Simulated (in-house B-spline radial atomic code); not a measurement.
RPA and G0W0 on r2SCAN0: Pa VI (Pa5+)

Configuration [Xe] 4f14 5d10 6s2 6p6, mean-field start r2SCAN0. Computed with an all-electron radial atomic-structure program (B-spline basis): all electrons, scalar-relativistic (spin-free one-electron X2C), finite nucleus, each spin shell either full or empty, empty states to l = 9 with an (l + 1/2)⁻⁴ tail; G0W0 by contour deformation at full frequency.

Without the two-electron picture change, the correlation of inner shells comes somewhat too large for so heavy an element.

Spin-orbit coupling, left out, splits p levels strongly here.

Command:
```bash
python run_gw.py task.json out
```
Settings (radii: box in bohr, nucleus in fm):
```
Z                        91
electrons                86
configuration            [Xe] 4f14 5d10 6s2 6p6
hamiltonian              x2c
method                   r2scan0
lmax                     9
rms_radius               5.69952
spin_polarised           False
box_radius               10.43
intervals                66
```

Cost of the run: 7.5 s on 1 thread of Arm Neoverse N1, with other jobs on the host.

Energies (hartree):

```tsv
term	value
mean-field total	-27210.25054
Hartree-Fock functional on these orbitals	-27203.55606
direct second order	-8.668
second-order exchange	2.1361
SOSEX correction	2.0311
```

Q: What is the RPA correlation energy, and what remains with SOSEX?

A: RPA gives -7.7424 hartree (-2.45 eV per electron); RPA + SOSEX gives -5.7113, and the second-order doubles -6.5319 hartree (no singles). SOSEX takes back 26 % of the RPA value.

Quasi-particle levels (eV):

| level | occupied | mean field | Σx - vxc | Σc | QP weight | G0W0 |
| --- | --- | --- | --- | --- | --- | --- |
| 6p | yes | -72.31 | -3.63 | ? | ? | ? |
| 5f | no | -49.90 | 8.81 | -4.25 | 0.948 | -45.35 |

G0W0 = mean field + (Σx - vxc) + Σc, with Σc (partial-wave tail included) taken at the quasi-particle energy. Only the outer levels were computed. Levels of low weight are left out.

Q: Where does G0W0 put 6p?

A: At -76.97 eV, with Σc = -1.03 eV and a quasi-particle weight of 0.950. The tabulated removal energy is 72 ± 2 eV (NIST, tabulated theory); the calculation leaves out spin-orbit coupling, Breit and QED terms, and what these don't explain is the method's own error.
